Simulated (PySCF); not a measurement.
A side-by-side comparison of computed properties.

First species: C5H6F2O2S.
SMILES with atom numbers: `[CH3:1][C:2]1=[CH:3][CH2:4][S:5](=[O:6])(=[O:7])[C:8]1([F:9])[F:10]` (hydrogens: H11, H12, H13 on C1; H14 on C3; H15, H16 on C4)

Second species: C3H10N2OSi2.
Structure used (GFN2-xTB), in Å, numbered top down from 1:
```xyz
18
C3H10N2OSi2 angstrom
C      3.6139   -0.9592    0.0342
N      2.7209   -0.1458   -0.2813
Si     1.4411    0.6609    0.5273
Si    -0.4179   -0.1732   -0.5147
N     -1.1968    1.1727   -1.2644
C     -1.2498    1.6354   -2.4234
O     -1.3559   -0.6130    0.7387
C     -2.7151   -0.9255    0.6960
H      4.2782   -1.3493   -0.7341
H      3.7942   -1.3245    1.0491
H      1.7473    2.0483    0.1615
H      1.4238    0.5860    1.9990
H     -0.2884   -1.3189   -1.4371
H     -1.7467    2.5885   -2.5926
H     -0.8298    1.1515   -3.3094
H     -2.8796   -1.8677    0.1664
H     -3.2736   -0.1373    0.1872
H     -3.0747   -1.0225    1.7211
```

Levels: PBE0/pcSseg-1 for HOMO energy, LUMO energy and HOMO–LUMO gap. Geometries: GFN2-xTB. Each structure is a single optimised conformer of the isolated species, non-relativistic unless stated. Electronic properties by PySCF.

Dipoles, sizes and rotational constants follow the conformer. The torsions of the flexible species, by atom-mapped SMILES:
- `[CH2:1]=[N:2][SiH2:3][Si@H:4]([N:5]=[CH2:6])[O:7][CH3:8]`: C1–N2–Si3–Si4 -116°, N2–Si3–Si4–N5 -118°, Si3–Si4–N5–C6 100°, Si3–Si4–O7–C8 166°

The conformers of `CC1=CCS(=O)(=O)C1(F)F` aren't listed.

| property | column X | column Y |
| --- | --- | --- |
| HOMO energy | -6.84 eV | -8.31 eV |
| LUMO energy | -1.09 eV | -1.30 eV |
| HOMO–LUMO gap | 5.75 eV | 7.01 eV |

Question: Which column belongs to which species?

Answer: Column X is the second species and column Y the first. The first has 16 atoms and 86 electrons, the second 18 and 78.

Question: How does each property change from the first species to the second?

Answer: HOMO energy +1.47 eV; LUMO energy +0.21 eV; HOMO–LUMO gap -1.26 eV.

Cost: of two timed runs behind this (PBE0/pcSseg-1 NMR shielding; inputs of 16 to 18 atoms), the shorter took 64 s of wall time and the longer 66 s, on one thread of Arm Neoverse N1. The hosts were shared with other jobs.
